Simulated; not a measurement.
Results of a calculation; reference values are marked as such.
Task: The mean radii <r> (bohr) of the occupied orbitals of an atom or ion are listed with their occupations. Level of theory: Dirac Kohn-Sham, PBE, spin-unpolarised, spherical densities, point nucleus (a radial shooting solver on a logarithmic mesh with Libxc functionals).

orbital  occ.      <r>
1s1/2       2  0.01063
2s1/2       2  0.04373
2p1/2       2  0.03450
2p3/2       4  0.04706
3s1/2       2   0.1153
3p1/2       2   0.1074
3p3/2       4   0.1297
3d3/2       4   0.1109
3d5/2       6   0.1171
4s1/2       2   0.2480
4p1/2       2   0.2445
4p3/2       4   0.2860
4d3/2       4   0.2781
4d5/2       6   0.2894
4f5/2       6   0.2696
4f7/2       8   0.2749
5s1/2       2   0.4960
5p1/2       2   0.5077
5p3/2       4   0.5920
5d3/2       4   0.6345
5d5/2       6   0.6613
6s1/2       2    1.047
6p1/2       2    1.134
5f5/2       6   0.8160
6p3/2       4    1.359
5f7/2       8   0.8368
6d3/2       2    1.715

Name the element and its charge. Open shells, if any, fill j = l - 1/2 first.

Result: Z = 107, bohrium, charge +5: Bh5+ in [Rn] 5f14 6d2. The 1s radius gives Z: for a bare nucleus <r> = (2 gamma + 1)/(2Z) with gamma = sqrt(1 - (Z/c)^2), 0.01051 bohr for Z = 107, and screening makes it slightly larger (0.01063 here). The occupations add up to 102, and the charge is Z minus that.

Timing: the calculation behind this took 0.22 s (wall time) on one thread (processor not recorded).
